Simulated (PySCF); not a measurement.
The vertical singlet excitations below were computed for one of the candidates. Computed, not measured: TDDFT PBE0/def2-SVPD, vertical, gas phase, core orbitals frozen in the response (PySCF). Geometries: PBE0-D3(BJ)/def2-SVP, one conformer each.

```tsv
state	λ (nm)	f
S1	224.5	0.0059
S2	202.7	0.0007
S3	197.2	0.0086
S4	191.0	0.0039
S5	190.1	0.171
S6	188.9	0.127
S7	181.1	0.013
S8	179.0	0.0064
S9	174.5	0.014
S10	173.8	0.0094
```

Question: Which candidate is it? All have the formula C3H10SSi2.
A. `CS[SiH2]/C=C\[SiH3]`
B. `C=C(C)[SiH2]S[SiH3]`
C. `CS[SiH2]/C=C/[SiH3]`
D. `[SiH3]S[SiH2]C1CC1`

Answer: B. Its S1 lies at 5.52 eV; the nearest of the others has S1 at 5.84 eV. S1 is HOMO→LUMO (96%). Löwdin shares by element: HOMO sulfur 68%, silicon 19%; LUMO carbon 51% or more, silicon 12% or more, sulfur 8% (atoms not listed hold the other 29%). At the same level the other candidates give, for their lowest levels:
- `[SiH3]S[SiH2]C1CC1`: 212 nm (f 0.015); 204 nm (f 0.001); 198 nm (f 0.000); 178 nm (f 0.006); 177 nm (f 0.034); T1 5.49 eV; HOMO -7.32, LUMO -0.18 eV
- `CS[SiH2]/C=C/[SiH3]`: 270 nm (f 0.024); 217 nm (f 0.002); 214 nm (f 0.001); 199 nm (f 0.419); 193 nm (f 0.038); T1 3.95 eV; HOMO -6.91, LUMO -1.25 eV
- `CS[SiH2]/C=C\[SiH3]`: 281 nm (f 0.020); 220 nm (f 0.008); 214 nm (f 0.004); 208 nm (f 0.256); 197 nm (f 0.029); T1 3.79 eV; HOMO -6.91, LUMO -1.42 eV

Conformer computed: `[CH2:1]=[C:2]([CH3:3])[SiH2:4][S:5][SiH3:6]`: C1–C2–Si4–S5 122°, C2–Si4–S5–Si6 158°.
Triplets come from the Tamm–Dancoff approximation.

Timing: 4 timed runs behind this (TDDFT PBE0/def2-SVPD; inputs of 16 atoms) took 2 to 2.7 min of wall time each, on one thread (processor not recorded).
